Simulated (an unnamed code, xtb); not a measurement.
# Relative energy of two structures of CH4F3NTi

Structure X: a singlet given by its coordinates. Structure Y: a singlet given by its coordinates. Both are isolated molecules in the gas phase, relaxed with PBE0-D4/def2-SVP.

X (Å):

```xyz
10

C    -0.0941   -1.1212    0.9105
F    -0.9695    0.3626   -2.2307
F     1.1840    2.1501   -1.4997
F    -1.2997    1.9820    0.0407
N     0.6480   -0.1573    0.1352
Ti   -0.1084    1.1401   -0.9212
H     0.0804   -2.1559    0.5663
H    -1.1749   -0.9264    0.8238
H     0.1572   -1.0676    1.9843
H     1.6600   -0.2576    0.1940
```

Close contacts (Å): C1–N5 1.44, C1–Ti6 2.91, F2–Ti6 1.75, F3–Ti6 1.74, F4–Ti6 1.75, N5–Ti6 1.84, C1–H7 1.10, C1–H8 1.10, C1–H9 1.10, N5–H10 1.02, Ti6–H10 2.51.

Y (Å):

```xyz
10

C    -0.2096   -0.4113    0.8347
F    -1.3265    0.3103   -1.9675
F     1.0709    1.8680   -0.8353
F    -1.5411    2.1314    0.1587
N     0.6049   -0.8543   -0.2791
Ti   -0.4380    0.9963   -0.6169
H     0.3038   -1.6972   -0.7613
H    -1.0645   -1.0597    1.0614
H     0.3569   -0.1352    1.7322
H     1.6124   -0.8472   -0.1427
```

Close contacts (Å): C1–N5 1.45, C1–Ti6 2.03, F2–Ti6 1.76, F3–Ti6 1.76, F4–Ti6 1.76, N5–Ti6 2.15, C1–H8 1.10, C1–H9 1.10, N5–H7 1.02, N5–H10 1.02, Ti6–H8 2.73, Ti6–H9 2.73.

Task: Which of the two would you expect CCSD(T)/def2-SVP + ΔMP2/def2-TZVPP electronic energies to favour?

Result: Structure X; the calculation gives E(Y) − E(X) = +10.1 kcal/mol.

The same difference at several levels:

```
                             level          geometry  E(Y) − E(X) (kcal/mol)  departure from the last row (kcal/mol)  job, with rough time for the two
                  PBE0-D4/def2-SVP  PBE0-D4/def2-SVP                     +13.0                                    +2.8                optimisation, 98 s
                       HF/def2-SVP  PBE0-D4/def2-SVP                     +13.4                                    +3.3           part of the CCSD(T) run
                      MP2/def2-SVP  PBE0-D4/def2-SVP                     +17.0                                    +6.8           part of the CCSD(T) run
                  CCSD(T)/def2-SVP  PBE0-D4/def2-SVP                     +15.2                                    +5.0                      single point
CCSD(T)/def2-SVP + ΔMP2/def2-TZVPP  PBE0-D4/def2-SVP                     +10.1                                                       single point, 2 min
```

The levels shown agree on the order. The largest departure from CCSD(T)/def2-SVP + ΔMP2/def2-TZVPP is that of MP2/def2-SVP, 6.8 kcal/mol. Levels run at GFN2-xTB geometries aren't shown. The last row adds to CCSD(T) the change of the MP2 difference between the two basis sets, here −5.0 kcal/mol, a large step that makes the value less sure.

With thermal terms from frequencies at re-optimised GFN2-xTB minima (ideal gas, soft modes damped towards free rotors, one conformer each, 298.15 K, 1 atm): on the last row, ΔE + ΔZPE = +10.5, ΔH = +10.1, ΔG = +11.5 kcal/mol.

The T1 diagnostic of structure X is large, so the coupled-cluster value is less sure. The correlated steps freeze 10 core orbitals. Run with the unnamed code, xtb 6.7.1; the last row on 2 threads of Arm Neoverse V1 on a shared host.
